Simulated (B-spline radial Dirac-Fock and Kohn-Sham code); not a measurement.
# Run log: Ra

ΔSCF core binding energies without Breit or QED terms, calculated with a radial finite-basis atomic code. Keys: rel is the Hamiltonian (dirac, or spin-free x2c and nr, where L3 and M5 stand for the whole 2p and 3d shells), method is hf or an exchange,correlation pair (spin-unpolarised, also for the hole states), nuc the nuclear model, radius_factor scales its radius, rmax is the box in bohr, h the logarithmic mesh step, order the B-spline order, points the quadrature points per cell, c_factor scales the speed of light, and damp, ndamp, maxit and tol steer the iteration. The run stops when the commutator error falls below 10·tol·max(1, Z/10), or the numerical noise floor, and the energy has settled to about 1e-8 Ha; the virial ratio is −V/T.

Input (task.json):

```json
{"items": [{"Z": 88, "q": 0, "cfg": [[1, 0, 2], [2, 0, 2], [2, 1, 6], [3, 0, 2], [3, 1, 6], [3, 2, 10], [4, 0, 2], [4, 1, 6], [4, 2, 10], [4, 3, 14], [5, 0, 2], [5, 1, 6], [5, 2, 10], [6, 0, 2], [6, 1, 6], [7, 0, 2]], "A": 226, "rrms": 5.7211, "do": "settings", "holes": ["K", "L3", "M5"],
  "settings": [{"rel": "dirac", "method": "hf", "nuc": "fermi", "radius_factor": 1.0, "rmax": 45.0, "h": 0.3, "order": 4, "points": 10, "c_factor": 1.0, "maxit": 88, "damp": 0.5, "ndamp": 3, "tol": 1e-08}]}]}
```

Command: `python xray2_run.py task.json out`

Ground-state iterations:

```
iter   energy (Ha)        error
   1   -25026.35747713  2.96e+00
   2   -25027.58971160  1.51e-01
   3   -25027.71604328  4.77e-02
   4   -25027.72253458  2.07e-02
   5   -25027.72363298  3.82e-03
   6   -25027.72372850  1.05e-03
   7   -25027.72374037  2.06e-04
   8   -25027.72374228  6.86e-05
   9   -25027.72374254  9.64e-06
  10   -25027.72374255  2.02e-06
  11   -25027.72374255  3.41e-07
```

The ground state converged in 11 iterations, with total energy -25027.72374 Ha, virial ratio 1.83614 and highest orbital energy -4.52 eV. ΔSCF binding energies: K (1s) 104546.7 eV, L3 (2p3/2) 15502.2 eV, M5 (3d5/2) 3120.1 eV.

Problem. One setting is unsound. Which, and why?

Solution. order is too low for an accurate radial basis. With the default settings (Dirac Hartree-Fock): The ground state converged in 11 iterations, with total energy -25027.90534 Ha, virial ratio 1.83614 and highest orbital energy -4.52 eV. ΔSCF binding energies: K (1s) 104546.6 eV, L3 (2p3/2) 15502.0 eV, M5 (3d5/2) 3119.9 eV.
